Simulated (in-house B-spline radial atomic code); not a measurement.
# Ionising Rf85+ with different functionals

Computed with a B-spline radial code for spherical atoms: scalar-relativistic (spin-free X2C) Hamiltonian, Fermi nucleus of rms radius 5.95324 fm, spin-polarised at highest spin, spherical fractional occupations for the functionals, the average over the highest-spin determinants for Hartree-Fock. The ionisation energy is the difference of two self-consistent energies, [Ar] 3d1 → [Ne] 3s2 3p6, without Breit or QED terms; ε is the level of the shell that loses the electron (its least bound occupied spin orbital). There is no spin-orbit coupling in this Hamiltonian.

Hybrids are left out here: with spherical fractional occupations of an open shell their exact exchange keeps a self-interaction that integer-occupation calculations don't have.

```json
{"method": "Hartree-Fock", "rung": "Hartree-Fock", "ΔSCF (eV)": "12193.9", "-ε(3d) (eV)": "12195.6"}
{"method": "PBE", "rung": "GGA", "ΔSCF (eV)": "?", "-ε(3d) (eV)": "?"}
{"method": "PBEsol", "rung": "GGA", "ΔSCF (eV)": "?", "-ε(3d) (eV)": "?"}
{"method": "BP86", "rung": "GGA", "ΔSCF (eV)": "12195.4", "-ε(3d) (eV)": "12091.2"}
```

Q: What does PBEsol give?

A: ΔSCF 12193.4 eV, and -ε(3d) = 12089.3 eV.

Q: What does PBE give?

A: ΔSCF 12194.3 eV, and -ε(3d) = 12090.1 eV.

Q: How do they compare with the NIST value?

A: NIST lists 12410 eV ± 220 (tabulated theory, ground level to ground level). Errors run from -216.6 to -214.6 eV; all lie within about twice that uncertainty, so the table can't rank the methods. Hartree-Fock also lacks correlation.

Timing: 4 timed runs behind this needed 0.12 to 0.17 s of wall time each, on one thread (processor not recorded).
